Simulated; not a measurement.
Species: the thulium ion Tm3+. Configuration: [Xe] 4f11 5d1 (not the ground configuration).

Calculated with a radial shooting solver on a logarithmic mesh with Libxc functionals: Dirac Kohn-Sham, PBE, spin-unpolarised, spherical densities, point nucleus; open shells fill j = l - 1/2 first.

Energy parts (hartree):
part                       energy
total                 -13580.0989
kinetic                15041.5025
electron-nucleus      -33568.2385
Hartree                 5232.0257
exchange-correlation    -285.3885

Orbitals (lengths in bohr, moments of r in powers of bohr; r(90%) holds 90 % of the orbital's charge):
orbital  occ.  eigenvalue (hartree)  r(90%)  small-component weight
1s1/2       2             -2177.762  0.0363                6.69e-02
2s1/2       2             -368.4782   0.131                1.50e-02
2p1/2       2             -351.2440   0.116                1.50e-02
2p3/2       4             -315.2245   0.126                1.38e-02
3s1/2       2             -84.05588   0.324                4.84e-03
3p1/2       2             -76.48106   0.316                4.78e-03
3p3/2       4             -68.87713   0.335                4.42e-03
3d3/2       4             -55.96849   0.308                4.30e-03
3d5/2       6             -54.30756   0.313                4.20e-03
4s1/2       2             -17.81136   0.714                1.57e-03
4p1/2       2             -14.76347   0.735                1.48e-03
4p3/2       4             -13.03608   0.780                1.35e-03
4d3/2       4              -8.02096   0.843                1.17e-03
4d5/2       6              -7.70465   0.860                1.13e-03
5s1/2       2              -3.23179    1.71                3.39e-04
5p1/2       2              -2.36377    1.92                2.76e-04
5p3/2       4              -2.12037    2.06                2.42e-04
4f5/2       6              -1.60784    1.20                7.38e-04
4f7/2       5              -1.55853    1.22                7.23e-04
5d3/2       1              -1.00189    2.98                1.23e-04
5d5/2       0              -0.97916    3.04                1.18e-04
6s1/2       0              -0.91828    4.09                6.71e-05
6p1/2       0              -0.71852    4.72                5.25e-05
6p3/2       0              -0.67961    4.94                4.88e-05

The highest occupied level is 5d3/2 at -27.263 eV. The density falls to 0.001 e/bohr^3 at r = 3.33 bohr. Summed over all electrons, <r^2> = 34.96 bohr^2, which gives a Langevin (diamagnetic) susceptibility term of -27.7 x 10^-6 cm^3/mol.

Run on one thread of a shared host, so times are rough (Arm Neoverse N1): 0.26 s of CPU time, 0.26 s wall, 14 iterations on 2546 mesh points.
